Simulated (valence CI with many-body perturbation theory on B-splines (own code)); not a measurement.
**Th56+: key properties**

Computed by relativistic CI+MBPT: six valence electrons over a frozen Dirac-Fock core [Ar] 3d10, a basis of 9 s, 9 p, 8 d, 6 f, 3 g, 1 h functions for each j, with the one-electron correlation potential Σ1 (screened to all orders), the two-electron term Σ2, the three-electron term Σ3, Breit, model QED; selected single and double excitations, second order for the rest, scaled by the run's own slope (own B-spline code, finite nucleus).

No measured spectrum was set against this ion. As an estimate, large intervals hold to a few tenths of a per cent, small ones and those within an open d or f shell to about a per cent. Among the levels kept, up to 620 cm⁻¹ of a level comes from second order outside the variational space, and about a tenth of that is noise between levels of different J, which matters for small intervals.

Levels are named by their leading jj configuration (3d3/2^4 stands for four electrons in 3d with j = 3/2), which in mixed levels can hold well under half, so a name can repeat and another be missing.

Rates and lifetimes use the calculated energies. Strong lines usually hold to 10 to 20 %, long lifetimes can be off by a factor of two.

(1) What is the ground level?

(2) Name the longest-lived excited levels whose lifetime is computed, and their main decay.

(3) How well does LS coupling describe the low levels?

(4) Where does the other parity begin?

(5) What are the static dipole polarisabilities of the lowest levels?

(6) What is the ionisation energy?

(7) Among levels below 552.48 eV, which E1 lines absorb most strongly from the ground level?

Results:

(1) (4s^2 4p1/2^2 4p3/2^2) J=2, composition 68 % 4s2 4p4 3P + 32 % 4s2 4p4 1D, g = 1.333.

(2) (4s^2 4p1/2^2 4p3/2 4d3/2) J=0 at 216.03 eV lives 488 ms, mostly by M2 to (4s^2 4p1/2^2 4p3/2^2) J=2; (4s^2 4p1/2^2 4p3/2^2) J=0 at 11.82 eV lives 116 ms, mostly by E2 to (4s^2 4p1/2^2 4p3/2^2) J=2; (4s^2 4p1/2^2 4p3/2 4d5/2) J=4 at 270.17 eV lives 1.09 μs, mostly by M1 to (4s^2 4p1/2^2 4p3/2 4d3/2) J=3.

(3) Among the lowest 20 levels the leading LS term, summed over configurations, holds 52 % on average. For single configurations the figures are 52 % in LS and 97 % in jj coupling. Terms mix most in the J = 3 level at 217.49 eV, where the leading one holds 28 %.

(4) At (4s^2 4p1/2^2 4p3/2 4d3/2) J=2, 212.04 eV.

(5) (4s^2 4p1/2^2 4p3/2^2) J=2 0.0138; (4s^2 4p1/2^2 4p3/2^2) J=0 0.0138 bohr³, of which the core gives 0.000779.

(6) 3524.5 eV; NIST lists 3522 ± 5 eV (theoretical).

(7) to (4s^2 4p1/2 4p3/2^2 4d3/2) J=3 at 2.461 nm, f = 0.720; to (4s^2 4p1/2 4p3/2^2 4d3/2) J=2 at 2.452 nm, f = 0.593; to (4s^2 4p1/2^2 4p3/2 4d5/2) J=3 at 4.289 nm, f = 0.459.

The calculation behind this took 15 min of wall time on one thread of Intel Xeon at 2.3 GHz. The host was shared with other jobs.
